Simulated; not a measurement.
Reactions of `CN([SiH2]F)[SiH](O)O`.

Isolated molecules relaxed with PBE0-D4/def2-TZVP; ΔE leaves out vibrations. CCSD(T)/CBS is the MP2 limit (def2-TZVPP, def2-QZVPP) plus CCSD(T) − MP2 in def2-TZVPP, frozen cores. For Se outer-core shells are correlated without core-valence functions, which leaves a few kJ/mol of doubt a bond. Scalar relativity is left out up to krypton. One conformer a species, not always the lowest.

**Question.** Order these by ΔE at CCSD(T)/CBS, lowest first. (Estimate.)
A. `CN([SiH2]F)[SiH](O)O` + `O[SiH2]F` → `F[SiH2]O[SiH2]F` + `CN[SiH](O)O`
B. `CN([SiH2]F)[SiH](O)O` + `N[SiH2]F` → `O[SiH](O)N[SiH2]F` + `CN[SiH2]F`
C. `CN([SiH2]F)[SiH](O)O` + `C[SiH](O)O` → `C[SiH](O)O[SiH](O)O` + `CN[SiH2]F`
D. `CN([SiH2]F)[SiH](O)O` + `B[SeH]` → `B[Se][SiH2]F` + `CN[SiH](O)O`
E. `CN([SiH2]F)[SiH](O)O` + `C=C[SiH2]O` → `C=C[SiH](C)O` + `O[SiH](O)N[SiH2]F`

**Answer.** E (-93.9 kJ/mol), C (-69.8 kJ/mol), A (-53.2 kJ/mol), B (-5.2 kJ/mol), D (+15.5 kJ/mol).

Largest T1 diagnostic: 0.013, for `B[SeH]`.

Wall-clock time of a run on species here: CCSD(T)/def2-QZVPP single point, 3.2 min. It ran on 2 threads (processor not recorded). Development build of the program.
